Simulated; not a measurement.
The iron ion Fe3+, 23 electrons, occupied as [Ne] 3s1.75 3p6 3d5.25 (fractional occupations, a model configuration).

Calculated with a radial shooting solver on a logarithmic mesh with Libxc functionals: non-relativistic Kohn-Sham, LDA (Slater exchange, VWN5 correlation), spin-polarised, spherical densities, point nucleus; open shells are filled with parallel spins first.

Energy parts (Ry):
total: -2516.72205
kinetic: 2513.84755
electron-nucleus: -5930.74388
Hartree: 1004.34662
exchange-correlation: -104.17235

Orbitals (lengths in bohr, moments of r in powers of bohr):
orbital  occ.  eigenvalue (Ry)     <r^2>   <1/r>       <r^4>
1s up       1        -511.2848  0.004705   25.47  0.00005647
1s down     1        -511.2712  0.004705   25.47  0.00005647
2s up       1        -62.01469   0.08658   5.447     0.01305
2s down     1        -61.79888   0.08622   5.459     0.01293
2p up       3        -53.96904   0.06913   5.408    0.009700
2p down     3        -53.80225   0.06876   5.418    0.009583
3s up       1         -9.62701    0.7605   1.740      0.9283
3s down  0.75         -9.19316    0.7709   1.727      0.9595
3p up       3         -7.26134    0.8401   1.625       1.212
3p down     3         -6.83787    0.8585   1.608       1.278
3d up       5         -3.37856     1.175   1.333       3.037
3d down  0.25         -2.98246     1.290   1.295       3.799
4s up       0         -2.33017     5.583  0.5974       46.27
4s down     0         -2.19413     5.988  0.5736       53.47
4p up       0         -1.79995     7.210  0.5243       78.61
4p down     0         -1.69473     7.855  0.4990       93.41

The highest occupied level is 3d down at -40.578 eV. Virial ratio -V/T = 2.00114. Summed over all electrons, <r^2> = 13.23 bohr^2, which gives a Langevin (diamagnetic) susceptibility term of -10.5 x 10^-6 cm^3/mol. The electron density at the nucleus is 1.184e+04 e/bohr^3. The spin density at the nucleus is 16.99 e/bohr^3 (1s 0.04, 2s -2.07, 3s 19.02), a Fermi contact field of 891 T. Spin moment in Bohr magnetons: 5. The density falls to 0.001 e/bohr^3 at r = 2.71 bohr.

Cost: the calculation behind this took 0.13 s (wall time) on one thread (processor not recorded).
